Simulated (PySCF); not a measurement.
Someone meant to run MP2/6-311G** (PySCF) on HNP (SMILES N#[PH+]), charge +1, singlet, at a GFN2-xTB geometry.

Input for PySCF:
```python
from pyscf import gto, scf, mp

mol = gto.M(
    atom='''
N    -0.00000000   -0.00000000   -1.07058933
P     0.00000000    0.00000000    0.38043653
H     0.00000000    0.00000000
''',
    basis='6-311g**',
    charge=1,
    spin=0,
    verbose=4,
)

mf = scf.RHF(mol)
mf.kernel()

pt = mp.MP2(mf)
pt.kernel()
print('E(MP2) = %.10f' % pt.e_tot)
```

What the program printed (banner, timings and long lists left out):

```
Traceback (most recent call last):
  File "input.py", line 3, in <module>
  File "site-packages/pyscf/gto/mole.py", line 119, in M
  File "site-packages/pyscf/gto/mole.py", line 2558, in build
  File "site-packages/pyscf/gto/mole.py", line 394, in format_atom
  File "site-packages/pyscf/gto/mole.py", line 394, in <listcomp>
  File "site-packages/pyscf/gto/mole.py", line 372, in str2atm
ValueError: Coordinates error in H     0.00000000    0.00000000
```

Q: Find the mistake and give the fix.

A: The z coordinate of atom 3 was lost. The program stops before any SCF cycle: `ValueError: Coordinates error in H     0.00000000    0.00000000`. Mend: give three coordinates.
```diff
     atom='''
-N    -0.00000000   -0.00000000   -1.07058933
-P     0.00000000    0.00000000    0.38043653
-H     0.00000000    0.00000000
+N    -0.000000   -0.000000   -1.070589
+P     0.000000    0.000000    0.380437
+H     0.000000    0.000000    1.787577
 ''',
```
The mended run converges to -395.77084 Eh.
